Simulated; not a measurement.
The numbers below are computed, except where a source is named.
Ionisation of the berkelium ion Bk3+, [Rn] 5f8, to [Rn] 5f7 as the strength of local exchange is varied. Code: a radial shooting solver on a logarithmic mesh with Libxc functionals. Model: scalar-relativistic Kohn-Sham, Slater X-alpha exchange (alpha = 2/3 is LDA exchange), no correlation, spin-polarised, spherical densities, point nucleus; open shells are filled with parallel spins first (spin-orbit coupling, left out, can overturn this in heavy ions).

| alpha | E(Bk3+) (hartree) | exchange (hartree) | IE (eV) | -e of the level emptied (eV) | <r> of it (bohr) |
|---|---|---|---|---|---|
| 0.651 | -32038.4039 | -481.8799 | 35.222 | 27.772 (5f) | 1.188 |
| 0.657 | -32042.8860 | -486.3915 | 35.357 | 27.898 (5f) | 1.187 |
| 0.667 | -32050.3575 | -493.9136 | 35.582 | 28.108 (5f) | 1.185 |
| 0.685 | -32063.8108 | -507.4624 | 35.989 | 28.488 (5f) | 1.181 |
| 0.826 | -32169.3970 | -613.9914 | 39.284 | 31.580 (5f) | 1.151 |
| 0.857 | -32192.6589 | -637.5070 | 40.033 | 32.285 (5f) | 1.145 |
| 0.934 | -32250.5132 | -696.0633 | 41.927 | 34.077 (5f) | 1.130 |

NIST Atomic Spectra Database: 36.0 +/- 0.4 eV (semi-empirical). The Delta-SCF value meets it near alpha = 0.69. Open shells are spherical and high-spin; term and fine-structure splittings are not resolved. Spin-orbit splitting is averaged out at the scalar-relativistic level.

Run times: 14 timed runs behind this took 0.37 to 0.41 s of wall time each (median 0.39 s), on one thread (processor not recorded).
